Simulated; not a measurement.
Results at the PBE0-D4/def2-TZVP geometry: size of the dipole moment (PBE/def2-TZVPP) 0.76 D; size of the dipole moment (ωB97M-V/def2-TZVPP) 0.79 D; LUMO energy (B3LYP/def2-TZVPP) -1.98 eV.

Each molecule was computed in one conformer, which needn't be the lowest.

Question: Which molecule gave them?
A. `CC[SiH2]I`
B. `CB(C=S)CCl`
C. `BC1(F)C=C1`
D. `O/C=[C](\S)[InH2]`

Answer: D. The others give `CB(C=S)CCl`: 0.76, 0.80, -2.70; `BC1(F)C=C1`: 2.36, 2.40, -1.92; `CC[SiH2]I`: 2.03, 2.10, -0.62.

B3LYP here is the variant with VWN-RPA as its local correlation; programs differ in this.

Wall-clock times of runs on species here: PBE0-D4/def2-TZVP vibrational analysis (3 runs), 2.1 to 4.4 min each. They ran on 2 to 4 threads of various Arm Neoverse and Intel Xeon processors. Shared hosts; development build.
